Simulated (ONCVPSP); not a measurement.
## Scattering properties, ONCV potential for Am

| Item | Value |
| --- | --- |
| Element | americium (Am) |
| Generator | ONCVPSP 4.0.1 |
| Type | optimised norm-conserving Vanderbilt (ONCV) |
| Functional | PBEsol |
| Relativity | scalar-relativistic |
| Frozen core | [Xe] 4f14 |
| Valence charge | 27 |
| Reference configuration | 5d10 5f7 6s2 6p6 7s2 |
| Partial waves | 6s+7s: rc 2.25 bohr, ncon 3, nbas 7, qcut 4.3 1/bohr, 2 projectors; 6p: rc 1.90 bohr, ncon 4, nbas 7, qcut 4.3 1/bohr, 2 projectors, debl 2.5 Ha; 5d: rc 1.05 bohr, ncon 4, nbas 8, qcut 15.3 1/bohr, 2 projectors, debl 0.8 Ha; 5f: rc 1.00 bohr, ncon 4, nbas 7, qcut 10.1 1/bohr, 2 projectors, debl 0.8 Ha |
| Local potential | polynomial inside 0.85 bohr (lpopt 5, dvloc0 4 Ha) |
| Core correction | Teter function, fcfact 3.75, rcfact 1.75 |

In the d channel the program set the typed energies aside and used -4.084, 0.250 Ha.

The phase is arctan(r·R′/R) of the radial function R(r), unwrapped; energies in Ha, scanned from -6 to 5 Ha. A pole is an energy at which the radial function vanishes at the test radius. The pseudo phase is shifted by a multiple of π to meet the all-electron one at the reference energy, and phase errors are pseudo minus all-electron; the curves can meet again beyond the range given. Levels narrower than the energy grid can be missing from the lists of poles.

Task: For each channel, where are the poles, and over which energies does the pseudopotential scatter like the atom?

Result:

| channel | radius (bohr) | reference energy (Ha) | poles, all-electron | poles, pseudo | unbroken range about the reference energy with phases within 0.05 rad | phase error 1 Ha above the reference energy (rad) |
| --- | --- | --- | --- | --- | --- | --- |
| s | 2.28 | -0.14 | -1.66, 3.65 | -1.66, 2.17, 4.36 | below 1.7 | -0.025 |
| p | 1.93 | -0.84 | 0.57 | 0.57 | below 3.9 | -0.000 |
| d | 1.07 | -4.08 | -1.19 | -1.19 | the whole range | +0.000 |
| f | 1.01 | -0.09 | none | none | the whole range | +0.000 |

Note: ghosts flagged at negative energy: s at -434.5 eV, p at -194.2 eV, f at -712.7 eV; no localised positive-energy state flagged. A true bound ghost makes a file unfit for plane-wave use.

Phases in the f channel:

```json
{"E (Ha)": "-5.96", "all-electron": "1.083", "pseudo": "1.082"}
{"E (Ha)": "-5.40", "all-electron": "1.035", "pseudo": "1.035"}
{"E (Ha)": "-4.84", "all-electron": "0.974", "pseudo": "0.974"}
{"E (Ha)": "-4.28", "all-electron": "0.895", "pseudo": "0.895"}
{"E (Ha)": "-3.72", "all-electron": "0.790", "pseudo": "0.790"}
{"E (Ha)": "-3.16", "all-electron": "0.644", "pseudo": "0.644"}
{"E (Ha)": "-2.60", "all-electron": "0.442", "pseudo": "0.442"}
{"E (Ha)": "-2.04", "all-electron": "0.168", "pseudo": "0.168"}
{"E (Ha)": "-1.48", "all-electron": "-0.163", "pseudo": "-0.163"}
{"E (Ha)": "-0.92", "all-electron": "-0.492", "pseudo": "-0.492"}
{"E (Ha)": "-0.36", "all-electron": "-0.762", "pseudo": "-0.762"}
{"E (Ha)": "0.20", "all-electron": "-0.961", "pseudo": "-0.961"}
{"E (Ha)": "0.76", "all-electron": "-1.105", "pseudo": "-1.105"}
{"E (Ha)": "1.32", "all-electron": "-1.210", "pseudo": "-1.210"}
{"E (Ha)": "1.88", "all-electron": "-1.290", "pseudo": "-1.290"}
{"E (Ha)": "2.44", "all-electron": "-1.352", "pseudo": "-1.352"}
{"E (Ha)": "3.00", "all-electron": "-1.402", "pseudo": "-1.401"}
{"E (Ha)": "3.56", "all-electron": "-1.443", "pseudo": "-1.443"}
{"E (Ha)": "4.12", "all-electron": "-1.478", "pseudo": "-1.478"}
{"E (Ha)": "4.68", "all-electron": "-1.509", "pseudo": "-1.509"}
```

The phases are scanned on a grid, which can step over a narrow ghost, so a range of agreement may be shorter than given.

The ONCVPSP run behind this needed 4.3 s on one thread (processor not recorded).
